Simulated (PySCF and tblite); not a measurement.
**Conformer ensemble of C4H7F3O, numbered as in [CH3:1][O:2][CH2:3][CH2:4][C:5]([F:6])([F:7])[F:8]**

Search: ETKDG and KDG, MMFF94s, GFN2-xTB, 90 starts; geometries at PBE0-D3(BJ)/def2-SVP. Weights use PBE0-D3(BJ)/def2-TZVP energies plus GFN2-xTB zero-point and thermal terms (modes under about 100 cm⁻¹ blended into free rotors). Symmetry numbers and mirror images are counted. Conformers within 4 kcal/mol (GFN2-xTB free energy) were kept, 7 at most. GIAO shieldings: PBE0/pcSseg-1. Couplings: B3LYP/pcSseg-1 with pcJ-1 on H, F (gas phase; spin-dipole term only for pairs with B, N, F, Si or P). Couplings are for ¹⁹F, ¹H; a prime marks the second kind of pair between the same two sets of atoms. Shifts are against TMS (¹H), TMS (¹³C), CFCl3 (¹⁹F) at the same level. (PySCF 2.14, tblite 0.8.)

Torsions listed: C1–O2–C3–C4, O2–C3–C4–C5. Of a mirror pair one member is shown.

```json
{"conformer": "1", "shape": "180°, -179°", "symmetry": "Cs", "E(GFN2) kcal/mol": "0.06", "E(DFT) kcal/mol": "0.00", "G(298.15 K) kcal/mol": "0.00", "weight %": "60.9", "dipole D": "2.17"}
{"conformer": "2", "shape": "-177°, 68°", "symmetry": "C1 (pair)", "E(GFN2) kcal/mol": "1.00", "E(DFT) kcal/mol": "0.76", "G(298.15 K) kcal/mol": "0.48", "weight %": "27.2", "dipole D": "2.96"}
{"conformer": "3", "shape": "77°, 178°", "symmetry": "C1 (pair)", "E(GFN2) kcal/mol": "0.00", "E(DFT) kcal/mol": "1.33", "G(298.15 K) kcal/mol": "1.12", "weight %": "9.2", "dipole D": "2.02"}
{"conformer": "4", "shape": "-68°, -56°", "symmetry": "C1 (pair)", "E(GFN2) kcal/mol": "0.92", "E(DFT) kcal/mol": "1.82", "G(298.15 K) kcal/mol": "1.85", "weight %": "2.7", "dipole D": "2.92"}
```

Weights (%) against temperature:

| T (K) | 1 | 2 | 3 | 4 | S(mix) cal/mol/K |
| --- | --- | --- | --- | --- | --- |
| 180 | 80.9 | 16.2 | 2.5 | 0.4 | 1.42 |
| 230 | 71.3 | 22.3 | 5.2 | 1.2 | 1.95 |
| 298.15 | 60.9 | 27.2 | 9.2 | 2.7 | 2.47 |
| 330 | 57.0 | 28.7 | 10.9 | 3.4 | 2.65 |
| 400 | 50.3 | 30.5 | 14.1 | 5.0 | 2.94 |

Averaged shifts at 298.15 K. ¹H: 3.33 (H1, 3H), 3.30 (H3, 2H), 2.07 (H4, 2H) ppm. ¹³C: 131.0 (C5), 67.2 (C3), 59.2 (C1), 36.8 (C4) ppm. ¹⁹F: -80.9 (F6/F7/F8) ppm.

Averaged couplings (Hz): ³J(H4,F6) 10.0, ²J(H1,H1) -11.5, ²J(H3,H3) -10.3, ³J(H3,H4) 6.4, ³J(H3,H4′) 10.7, ²J(H4,H4) -15.7. Computed couplings to fluorine can be off by tens of per cent at such levels.

Coordinates of conformer 1 (Å):

```xyz
15

C    -2.531   -0.398   -0.163
O    -1.416    0.415   -0.363
C    -0.314    0.034    0.400
C     0.816    0.995    0.093
C     2.083    0.681    0.838
F     3.051    1.550    0.538
F     2.539   -0.545    0.544
F     1.903    0.725    2.165
H    -2.330   -1.452   -0.438
H    -3.342   -0.020   -0.800
H    -2.873   -0.381    0.890
H    -0.548    0.060    1.484
H    -0.003   -1.004    0.164
H     0.517    2.021    0.349
H     1.042    0.973   -0.983
```

Coordinates of conformer 2 (Å):

```xyz
15

C    -2.396    0.340    0.424
O    -1.007    0.403    0.517
C    -0.354   -0.394   -0.420
C     1.140   -0.321   -0.196
C     1.614   -0.965    1.084
F     1.166   -2.224    1.189
F     1.221   -0.309    2.173
F     2.953   -1.019    1.112
H    -2.816    1.002    1.194
H    -2.776   -0.686    0.596
H    -2.762    0.677   -0.567
H    -0.691   -1.448   -0.350
H    -0.577   -0.056   -1.454
H     1.471    0.728   -0.185
H     1.661   -0.832   -1.019
```

Unscaled ¹⁹F shifts at such levels can be off by tens of ppm; differences between conformers or isomers are more reliable. Shifts are unscaled: against experiment ¹³C can be off by 15 ppm or more and ¹H by 0.8 ppm.

Search and properties took 6.6 min on 1 thread of Arm Neoverse V1, shared host (rough), launched as `OMP_NUM_THREADS=1 python ens_run.py task.json out`.
